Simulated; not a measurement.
Reactions of `CC=CCCl`.

Gas-phase electronic energies from the program, PBE0-D4/def2-TZVP geometries. CCSD(T)/CBS adds triple-zeta CCSD(T) − MP2 to the extrapolated MP2 energy (def2 sets, frozen cores). This one scheme is used for every species. Double bonds are as drawn, so ΔE can hold a change between cis and trans. DFT in def2-TZVPP. Elements past krypton have def2 core potentials. For Te outer-core shells are correlated without core-valence functions, which leaves a few kJ/mol of doubt a bond. Each species was taken in one conformer, which may not be the lowest.

```csv
reaction,CCSD(T)/CBS(def2) (kJ/mol)
`C/C=C/CCl` + NH₃ → `C/C=C/N` + `CCl`,29
`C/C=C/CCl` + SiH₄ → `C/C=C\C[SiH3]` + HCl,-52
`C/C=C/CCl` → `C=C(Cl)CC`,-4
`C/C=C/CCl` + `[NH2][AlH2]` → `C/C=C\[NH][AlH2]` + `CCl`,21
`C/C=C/CCl` + H–F → `C/C=C/CF` + HCl,?
`C/C=C/CCl` + `[SiH3][TeH]` → `[SiH3][Te]CCl` + `C=CC`,?
`C/C=C/CCl` + `NBOCF` → `CNBOCF` + `C=CCCl`,50
```

Problem. Fill in the missing values. (An estimate is asked.)

Solution. Computed: `C/C=C/CCl` + H–F → `C/C=C/CF` + HCl: +30.1 kJ/mol; `C/C=C/CCl` + `[SiH3][TeH]` → `[SiH3][Te]CCl` + `C=CC`: +19.4 kJ/mol.

Largest T1 diagnostic: 0.012, for `CNBOCF`.

Wall-clock times of runs on species here (2 to 15 atoms): PBE0-D4/def2-TZVPP single point (18 runs), 0.15 to 3.7 s each; CCSD(T)/def2-TZVPP single point (18 runs), 0.25 s to 6.8 min each. They ran on 2 to 4 threads of various AMD EPYC, Arm Neoverse and Intel Xeon processors (where recorded). Some hosts were shared, and the program was a development build.
